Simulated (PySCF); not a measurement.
## Two-component Hartree-Fock for Mt⁹¹⁺ (meitnerium, charge +91)

Start: [Ar]. Calculated with PySCF 2.14 in an even-tempered Gaussian basis (16 s from 15 bohr⁻², ratio 2.6; 15 p from 20 bohr⁻², ratio 2.6; 5 d from 20 bohr⁻², ratio 2.8; 3 f from 290 bohr⁻², ratio 2.8): generalised Hartree-Fock with the X2C-1e Hamiltonian and a Gaussian nucleus; spin-orbit coupling (SO) screened by Boettger's factors.

| spinor shell | electrons | ε, screened SO (eV) | weight of nominal j (screened SO) | rms radius, screened SO (bohr) |
| --- | --- | --- | --- | --- |
| 1s1/2 | 2 | -187536.0 | 1.000 | 0.0114 |
| 2s1/2 | 2 | -44832.5 | 1.000 | 0.0464 |
| 2p1/2 | 2 | -43845.7 | 1.000 | 0.0380 |
| 2p3/2 | 4 | -34453.8 | 1.000 | 0.0497 |
| 3s1/2 | 2 | -17490.6 | 1.000 | 0.115 |
| 3p1/2 | 2 | -17084.2 | 1.000 | 0.108 |
| 3p3/2 | 4 | -14542.9 | 1.000 | 0.128 |

| quantity | screened SO |
| --- | --- |
| E (hartree) | -32339.15492 |
| M_J | 0 |
| ⟨J²⟩ | 0.000 |
| ⟨L²⟩ | 0.375 |
| ⟨S²⟩ | 0.375 |

Breit and QED terms are absent; they matter most for the inner s and p1/2 levels.

Densities and radii are taken from the X2C orbitals without a picture-change correction, which distorts them close to the nucleus.
